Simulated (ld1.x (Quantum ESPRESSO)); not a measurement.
selenium (Se): TM pseudisation with LDA (PZ), scalar-relativistic reference atom.

The input file (ld1.x (Quantum ESPRESSO) 7.5):

```
&input
   title='Se', zed=34., rel=1, dft='PZ', iswitch=3,
   config='[Ar] 3d10 4s2 4p4 4f-2',
   nld=4, rlderiv=1.90, eminld=-6.0, emaxld=5.0, deld=0.02
 /
 &inputp
   pseudotype=2, tm=.true., lloc=-1, rcloc=1.45,
   nlcc=.false.,
   file_pseudopw='Se.UPF', file_wfcaegen='ae.wfc', file_wfcncgen='nc.wfc', file_beta='beta', file_chi='chi'
 /
4
4S  1  0   2.00   0.00  1.60  1.60  0.0
4P  2  1   4.00   0.00  1.25  1.25  0.0
3D  3  2  10.00   0.00  0.75  0.75  0.0
4F  4  3  -2.00   0.45  1.75  1.75  0.0
 &test
   configts(1)='3d10 4s2 4p4'
 /
```

Command:

```bash
ld1.x < Se.in > Se.out
```

Output (shortened: banner, matrices, multipoles, cross overlaps and the repeated all-electron block are left out):

```
Program LD1 v.7.5
     --------------------------- All-electron run ----------------------------

     Se
     scalar relativistic calculation

     atomic number is 34.00
     dft =PZ   lsd =0 sic =0 latt =0  beta=0.20 tr2=1.0E-14
     Exchange-correlation= PZ
                           (   1   1   0   0   0   0   0)
     mesh =1211 r(mesh) =  99.34906 a.u. xmin = -7.00 dx = 0.01250
     1 Ry =  13.60569312 eV, c = 137.03599908

     n l     nl                  e(Ry)          e(Ha)          e(eV)
     1 0     1S 1( 2.00)      -917.5336      -458.7668    -12483.6809
     2 0     2S 1( 2.00)      -117.9444       -58.9722     -1604.7146
     2 1     2P 1( 6.00)      -103.8482       -51.9241     -1412.9274
     3 0     3S 1( 2.00)       -15.6306        -7.8153      -212.6652
     3 1     3P 1( 6.00)       -11.2234        -5.6117      -152.7024
     3 2     3D 1(10.00)        -3.9239        -1.9619       -53.3868
     4 0     4S 1( 2.00)        -1.2852        -0.6426       -17.4855
     4 1     4P 1( 4.00)        -0.4896        -0.2448        -6.6608

     final scf error:  6.2E-15 reached in  25 iterations

     Etot =   -4853.574020 Ry,   -2426.787010 Ha,  -66036.238660 eV

     Ekin =    4950.988152 Ry,    2475.494076 Ha,   67361.625452 eV
     Encl =  -11707.512851 Ry,   -5853.756426 Ha, -159288.827085 eV
     Eh   =    2072.104553 Ry,    1036.052276 Ha,   28192.418660 eV
     Exc  =    -169.153873 Ry,     -84.576937 Ha,   -2301.455687 eV

     normalization and overlap integrals

     s(1S/1S) =  1.000000  <r> =   0.0441  <r2> =    0.0026  r(max) =   0.0287
     s(2S/2S) =  1.000000  <r> =   0.1962  <r2> =    0.0454  r(max) =   0.1651
     s(2P/2P) =  1.000000  <r> =   0.1713  <r2> =    0.0359  r(max) =   0.1318
     s(3S/3S) =  1.000000  <r> =   0.5752  <r2> =    0.3812  r(max) =   0.5021
     s(3P/3P) =  1.000000  <r> =   0.5904  <r2> =    0.4093  r(max) =   0.5021
     s(3D/3D) =  1.000000  <r> =   0.6311  <r2> =    0.4989  r(max) =   0.4487
     s(4S/4S) =  1.000000  <r> =   1.7891  <r2> =    3.6858  r(max) =   1.5085
     s(4P/4P) =  1.000000  <r> =   2.2974  <r2> =    6.2508  r(max) =   1.7970

     ------------------------ End of All-electron run ------------------------

     --------------------- Generating NC pseudopotential ---------------------

      Generating local potential from pseudized AE potential:
      Matching radius rcloc =   1.4500

      Local pseudo, rcloc= 1.453 Estimated cut-off energy=    11.67 Ry

      Wfc   4S  rcut= 1.606  Using Troullier-Martins method

      Wfc   4P  rcut= 1.251  Using Troullier-Martins method

      Wfc   3D  rcut= 0.759  Using Troullier-Martins method

      Wfc   4F  rcut= 1.731  Using Troullier-Martins method

     ------------------- End of pseudopotential generation -------------------

     Computing logarithmic derivative in   1.90106
     Computing logarithmic derivative in   1.90106
     Computing the partial wave expansion
     R is outside the sphere for l=    0 j= 0.00
     R is outside the sphere for l=    1 j= 0.00
     R is outside the sphere for l=    2 j= 0.00
     R is outside the sphere for l=    3 j= 0.00

     ---------------------- Testing the pseudopotential ----------------------

     Se
     scalar relativistic calculation

     atomic number is 34.00   valence charge is 16.00
     dft =PZ   lsd =0 sic =0 latt =0  beta=0.20 tr2=1.0E-14
     mesh =1211 r(mesh) =  99.34906 xmin = -7.00 dx = 0.01250

     n l     nl             e AE (Ry)        e PS (Ry)    De AE-PS (Ry)
     3 2     3D   1(10.00)       -3.92386       -3.92394        0.00008
     1 0     4S   1( 2.00)       -1.28516       -1.28517        0.00001
     2 1     4P   1( 4.00)       -0.48956       -0.48954       -0.00002

     eps = 4.4E-15  iter =  7

     Etot =   -4853.574020 Ry,   -2426.787010 Ha,  -66036.238660 eV
     Etotps =  -260.589109 Ry,    -130.294555 Ha,   -3545.495450 eV

     Ekin =     348.540348 Ry,     174.270174 Ha,    4742.133012 eV
     Encl =    -550.934106 Ry,    -275.467053 Ha,   -7495.840380 eV
     Ehrt =     225.580303 Ry,     112.790151 Ha,    3069.176371 eV
     Ecxc =     -27.683792 Ry,     -13.841896 Ha,    -376.657184 eV
     Epseu=    -256.091861 Ry,    -128.045930 Ha,   -3484.307269 eV

     ---------------------- End of pseudopotential test ----------------------
```

Generation and configuration tests took about 3.5 s on one core of a shared server CPU.

Transferability test of the new file with ld1.x, input:

```
&input
   title='Se', zed=34., rel=1, dft='PZ', iswitch=2,
   config='[Ar] 3d10 4s2 4p4 4f-2'
 /
 &test
   file_pseudo='Se.UPF', nconf=10,
   configts(1)='3d10 4s2 4p4',
   configts(2)='3d10 4s2 4p3',
   configts(3)='3d10 4s2 4p2',
   configts(4)='3d10 4s2 4p1',
   configts(5)='3d10 4s1 4p4',
   configts(6)='3d10 4s2 4p0',
   configts(7)='3d10 4s0 4p6',
   configts(8)='3d10 4s2 4p4.3',
   configts(9)='3d10 4s2 4p4', lsdts(9)=1,
   configts(10)='3d10 4s2 4p3', lsdts(10)=1
 /
```

```bash
ld1.x < Se.test.in > Se.test.out
```

Pseudopotential blocks of its output, shortened (energy terms left out; the distinct warnings before each block abridged to one line each):

```
     BEWARE! Errors in PS-KS equations
     ---------------------- Testing the pseudopotential ----------------------

     n l     nl             e AE (Ry)        e PS (Ry)    De AE-PS (Ry)
     3 2     3D   1(10.00)       -3.92386       -3.92394        0.00008
     1 0     4S   1( 2.00)       -1.28516       -1.28517        0.00001
     2 1     4P   1( 4.00)       -0.48956       -0.48954       -0.00002

     eps = 7.2E-15  iter =  7

     Etot =   -4853.574020 Ry,   -2426.787010 Ha,  -66036.238660 eV
     Etotps =  -260.589112 Ry,    -130.294556 Ha,   -3545.495491 eV

     ---------------------- End of pseudopotential test ----------------------

          BEWARE! Errors in PS-KS equations
     ---------------------- Testing the pseudopotential ----------------------

     n l     nl             e AE (Ry)        e PS (Ry)    De AE-PS (Ry)
     3 2     3D   1(10.00)       -4.69541       -4.68807       -0.00735  !
     1 0     4S   1( 2.00)       -1.99043       -1.98909       -0.00134
     2 1     4P   1( 3.00)       -1.14576       -1.14489       -0.00087

     eps = 2.7E-15  iter = 11

     Etot =   -4852.764894 Ry,   -2426.382447 Ha,  -66025.229941 eV
     Etotps =  -259.780238 Ry,    -129.890119 Ha,   -3534.490192 eV
     dEtot_ae =       0.809126 Ry
     dEtot_ps =       0.808875 Ry,   Delta E=       0.000251 Ry

     ---------------------- End of pseudopotential test ----------------------

          ---------------------- Testing the pseudopotential ----------------------

     n l     nl             e AE (Ry)        e PS (Ry)    De AE-PS (Ry)
     3 2     3D   1(10.00)       -5.59388       -5.57550       -0.01838  !
     1 0     4S   1( 2.00)       -2.78636       -2.78277       -0.00358
     2 1     4P   1( 2.00)       -1.88946       -1.88710       -0.00236

     eps = 4.5E-15  iter = 16

     Etot =   -4851.253885 Ry,   -2425.626942 Ha,  -66004.671616 eV
     Etotps =  -258.270557 Ry,    -129.135279 Ha,   -3513.949944 eV
     dEtot_ae =       2.320135 Ry
     dEtot_ps =       2.318555 Ry,   Delta E=       0.001580 Ry

     ---------------------- End of pseudopotential test ----------------------

          BEWARE! Errors in PS-KS equations
     Warning: n=3, l=2 expected 0 nodes, found 1
     ---------------------- Testing the pseudopotential ----------------------

     n l     nl             e AE (Ry)        e PS (Ry)    De AE-PS (Ry)
     3 2     3D   1(10.00)       -6.59723       -6.56575       -0.03148  !
     1 0     4S   1( 2.00)       -3.65173       -3.64556       -0.00617  !
     2 1     4P   1( 1.00)       -2.70115       -2.69719       -0.00395

     eps = 5.8E-15  iter =  9

     Etot =   -4848.963964 Ry,   -2424.481982 Ha,  -65973.515664 eV
     Etotps =  -255.983464 Ry,    -127.991732 Ha,   -3482.832453 eV
     dEtot_ae =       4.610055 Ry
     dEtot_ps =       4.605648 Ry,   Delta E=       0.004407 Ry

     ---------------------- End of pseudopotential test ----------------------

          ---------------------- Testing the pseudopotential ----------------------

     n l     nl             e AE (Ry)        e PS (Ry)    De AE-PS (Ry)
     3 2     3D   1(10.00)       -4.81193       -4.79416       -0.01777  !
     1 0     4S   1( 1.00)       -2.05362       -2.05111       -0.00250
     2 1     4P   1( 4.00)       -1.19538       -1.19386       -0.00153

     eps = 5.0E-15  iter = 14

     Etot =   -4851.913426 Ry,   -2425.956713 Ha,  -66013.645135 eV
     Etotps =  -258.929448 Ry,    -129.464724 Ha,   -3522.914615 eV
     dEtot_ae =       1.660593 Ry
     dEtot_ps =       1.659664 Ry,   Delta E=       0.000930 Ry

     ---------------------- End of pseudopotential test ----------------------

          ---------------------- Testing the pseudopotential ----------------------

     n l     nl             e AE (Ry)        e PS (Ry)    De AE-PS (Ry)
     3 2     3D   1(10.00)       -7.69183       -7.64805       -0.04377  !
     1 0     4S   1( 2.00)       -4.57100       -4.56320       -0.00780  !
     2 1     4P   1( 0.00)       -3.56511       -3.56082       -0.00430

     eps = 4.0E-15  iter = 11

     Etot =   -4845.834963 Ry,   -2422.917482 Ha,  -65930.943435 eV
     Etotps =  -252.858293 Ry,    -126.429146 Ha,   -3440.312332 eV
     dEtot_ae =       7.739056 Ry
     dEtot_ps =       7.730820 Ry,   Delta E=       0.008237 Ry

     ---------------------- End of pseudopotential test ----------------------

          ---------------------- Testing the pseudopotential ----------------------

     n l     nl             e AE (Ry)        e PS (Ry)    De AE-PS (Ry)
     3 2     3D   1(10.00)       -4.14910       -4.12965       -0.01944  !
     1 0     4S   1( 0.00)       -1.40355       -1.40177       -0.00178
     2 1     4P   1( 6.00)       -0.57600       -0.57512       -0.00088

     eps = 4.5E-15  iter = 16

     Etot =   -4851.950121 Ry,   -2425.975061 Ha,  -66014.144401 eV
     Etotps =  -258.965977 Ry,    -129.482989 Ha,   -3523.411612 eV
     dEtot_ae =       1.623898 Ry
     dEtot_ps =       1.623135 Ry,   Delta E=       0.000763 Ry

     ---------------------- End of pseudopotential test ----------------------

          ---------------------- Testing the pseudopotential ----------------------

     n l     nl             e AE (Ry)        e PS (Ry)    De AE-PS (Ry)
     3 2     3D   1(10.00)       -3.72282       -3.72431        0.00149
     1 0     4S   1( 2.00)       -1.09666       -1.09688        0.00022
     2 1     4P   1( 4.30)       -0.31452       -0.31461        0.00009

     eps = 1.9E-15  iter = 10

     Etot =   -4853.694314 Ry,   -2426.847157 Ha,  -66037.875349 eV
     Etotps =  -260.709435 Ry,    -130.354717 Ha,   -3547.132562 eV
     dEtot_ae =      -0.120294 Ry
     dEtot_ps =      -0.120322 Ry,   Delta E=       0.000028 Ry

     ---------------------- End of pseudopotential test ----------------------

          BEWARE! Errors in PS-KS equations
     ---------------------- Testing the pseudopotential ----------------------

     n l     nl             e AE (Ry)        e PS (Ry)    De AE-PS (Ry)
     3 2     3D   1( 5.00)       -3.92339       -3.92441        0.00103
     1 0     4S   1( 1.00)       -1.32318       -1.32452        0.00134
     2 1     4P   1( 3.00)       -0.52533       -0.52589        0.00056
     3 2     3D   2( 5.00)       -3.90733       -3.90700       -0.00033
     1 0     4S   2( 1.00)       -1.22852       -1.22677       -0.00175
     2 1     4P   2( 1.00)       -0.43740       -0.43650       -0.00091

     eps = 6.9E-15  iter = 12

     Etot =   -4853.617623 Ry,   -2426.808811 Ha,  -66036.831909 eV
     Etotps =  -260.633459 Ry,    -130.316729 Ha,   -3546.098860 eV
     dEtot_ae =      -0.043603 Ry
     dEtot_ps =      -0.044347 Ry,   Delta E=       0.000744 Ry

     ---------------------- End of pseudopotential test ----------------------

          BEWARE! Errors in PS-KS equations
     ---------------------- Testing the pseudopotential ----------------------

     n l     nl             e AE (Ry)        e PS (Ry)    De AE-PS (Ry)
     3 2     3D   1( 5.00)       -4.69070       -4.68575       -0.00494
     1 0     4S   1( 1.00)       -2.05152       -2.05240        0.00089
     2 1     4P   1( 3.00)       -1.20539       -1.20552        0.00014
     3 2     3D   2( 5.00)       -4.66272       -4.65486       -0.00787  !
     1 0     4S   2( 1.00)       -1.88058       -1.87600       -0.00458
     2 1     4P   2( 0.00)       -1.03860       -1.03598       -0.00263

     eps = 1.2E-15  iter = 12

     Etot =   -4852.885298 Ry,   -2426.442649 Ha,  -66026.868122 eV
     Etotps =  -259.902691 Ry,    -129.951346 Ha,   -3536.156258 eV
     dEtot_ae =       0.688722 Ry
     dEtot_ps =       0.686421 Ry,   Delta E=       0.002301 Ry

     ---------------------- End of pseudopotential test ----------------------
```
